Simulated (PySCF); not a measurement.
C₄H₁₀BN, SMILES C/C=N/B(C)C.

Coordinates come from a B3LYP-D3(BJ)/def2-SVP optimisation. The structure was generated by enumeration; whether it is a known compound was not checked. Other conformers were not sampled.

Two levels are set side by side: TDA-PBE/def2-SVPD (PySCF) and TDA-CAM-B3LYP/def2-SVPD (PySCF). Vertical, same geometry. The lowest singlet is HOMO→LUMO 100 % with PBE and HOMO→LUMO 97 % with the other functional; states are paired by order. Differences are taken from unrounded values.

```
quantity                               TDA-CAM-B3LYP  TDA-PBE  TDA-PBE minus TDA-CAM-B3LYP
-------------------------------------  -------------  -------  ---------------------------
lowest singlet excitation (eV)                  4.87     4.76                        -0.11
lowest triplet excitation (TDA) (eV)            4.34     4.23                        -0.10
first bright state (f over 0.05) (eV)           7.37     6.00                        -1.37
its oscillator strength                         0.13     0.12                        -0.01
```

Rough cost on one machine, each run with all the roots and properties that it gave: TDA-CAM-B3LYP against TDA-PBE about 5 times.
